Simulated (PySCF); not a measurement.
All of these have the formula C7H12BN. Method: PySCF, TDDFT PBE0/def2-SVPD, vertical, gas phase, core orbitals frozen in the response. Geometries: PBE0-D3(BJ)/def2-SVP; one conformer of each isolated species. Triplets are in the Tamm–Dancoff approximation. 'Strongest' means the level of largest summed f among the lowest 10 singlets; it needn't be the same kind of state in each.

Problem. Rank by computed lowest singlet excitation energy, highest first.
A. `CC#C[BH2-][N+]#CCCC`
B. `CC1CCB(C#N)CC1`
C. `C[NH2+][BH2-]c1ccccc1`
D. `C[C@@H]1CCCCB1C#N`
E. `N#CC(B(C)C)=C(C)C`

Solution. C (5.31 eV), E (4.96 eV), B (4.70 eV), D (4.57 eV), A (4.44 eV).

| SMILES | S1 (eV) | strongest (eV) | gap (eV) | f (S1) | first f ≥ 0.01 (nm) | S1 mainly |
| --- | --- | --- | --- | --- | --- | --- |
| C[NH2+][BH2-]c1ccccc1 | 5.31 | 6.73 | 6.45 | 0.002 | 218 | H→L+1 (44%) |
| CB(C)C(C#N)=C(C)C | 4.96 | 4.96 | 5.67 | 0.221 | 250 | H→L (89%) |
| CC1CCB(C#N)CC1 | 4.70 | 6.61 | 6.27 | 0.000 | 203 | H→L (94%) |
| C[C@@H]1CCCCB1C#N | 4.57 | 6.16 | 6.14 | 0.001 | 201 | H→L (96%) |
| CC#C[BH2-][N+]#CCCC | 4.44 | 4.76 | 5.47 | 0.001 | 261 | H→L (96%) |

H and L stand for HOMO and LUMO.

- `C[NH2+][BH2-]c1ccccc1`: Löwdin shares by element: HOMO carbon 66% or more (atoms not listed hold the other 34%); LUMO hydrogen 23% or more, boron 13%, carbon 9% or more (atoms not listed hold the other 55%).
- `CB(C)C(C#N)=C(C)C`: Löwdin shares by element: HOMO carbon 59% or more, nitrogen 18% (atoms not listed hold the other 23%); LUMO carbon 46% or more, boron 19% (atoms not listed hold the other 35%).
- `CC1CCB(C#N)CC1`: Löwdin shares by element: HOMO carbon 36% or more, boron 15% (atoms not listed hold the other 49%); LUMO boron 35%, carbon 27% or more, nitrogen 18% (atoms not listed hold the other 20%).
- `C[C@@H]1CCCCB1C#N`: Löwdin shares by element: HOMO carbon 36% or more, boron 17% (atoms not listed hold the other 47%); LUMO boron 34%, carbon 27% or more, nitrogen 18% (atoms not listed hold the other 21%).
- `CC#C[BH2-][N+]#CCCC`: Löwdin shares by element: HOMO carbon 73% or more, boron 10% (atoms not listed hold the other 17%); LUMO carbon 48% or more, nitrogen 30% (atoms not listed hold the other 22%).

Run times: 5 timed runs behind this (TDDFT PBE0/def2-SVPD; inputs of 21 atoms) needed 3.1 to 8.6 min of wall time each (median 6.4 min), on one thread of various Arm Neoverse and Intel Xeon processors. The hosts were shared, so the times are rough.
